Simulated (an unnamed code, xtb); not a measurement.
Molecule: ZrO (charge -1, doublet). The spin state was set by rule; other spins were not relaxed. SMILES: [Zr-]=[O]

Atoms: Zr1, O2. Bonds: Zr1-O2.

Optimised bond lengths (Å) and angles (degrees) at several levels: GFN2-xTB with xtb; HF/def2-TZVP with the unnamed code; SVWN5/def2-TZVP with the unnamed code; PBE/def2-TZVP with the unnamed code; B3LYP-D3(BJ)/def2-TZVP with the unnamed code; wB97X-V/def2-TZVP with the unnamed code; MP2/def2-TZVP with the unnamed code.

The unnamed-code calculations are spin-unrestricted. The UHF solution behind the HF and MP2 lengths is not a pure doublet: it is heavily spin-contaminated (⟨S²⟩ = 1.33, against 0.76 to 0.78 with the four density functionals) and breaks the cylindrical symmetry, with a dipole component across the bond.

```tsv
coordinate	GFN2-xTB	HF/def2-TZVP	SVWN5/def2-TZVP	PBE/def2-TZVP	B3LYP-D3(BJ)/def2-TZVP	wB97X-V/def2-TZVP	MP2/def2-TZVP
Zr1-O2	1.776	1.754	1.754	1.769	1.768	1.758	1.780
```
